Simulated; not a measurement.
Neutral ruthenium, 44 electrons, occupied as [Ar] 3d10 4s2 4p5.5 4d7 5s1 5p0.5 (fractional occupations, a model configuration). All-electron calculation, Dirac Kohn-Sham, PBE, spin-unpolarised, spherical densities, point nucleus; open shells fill j = l - 1/2 first. Program: a radial shooting solver on a logarithmic mesh with Libxc functionals.

Spin-orbit splittings of the eigenvalues, e(l+1/2) - e(l-1/2), with zeta = 2 splitting/(2l+1) and mean radii in bohr:

shell  occ.  splitting (eV)  zeta (eV)  <r> j=l-1/2  <r> j=l+1/2
2p        6           130.9      87.29       0.1236       0.1284
3p        6           22.22      14.81       0.3956       0.4062
3d       10           4.329      1.732       0.3820       0.3855
4p      5.5           3.420      2.280        1.102        1.132
4d        7          0.3474     0.1389        1.606        1.629
5p      0.5          0.1325    0.08833        4.718        4.911

Cost: the calculation behind this took 0.22 s on one thread (processor not recorded).
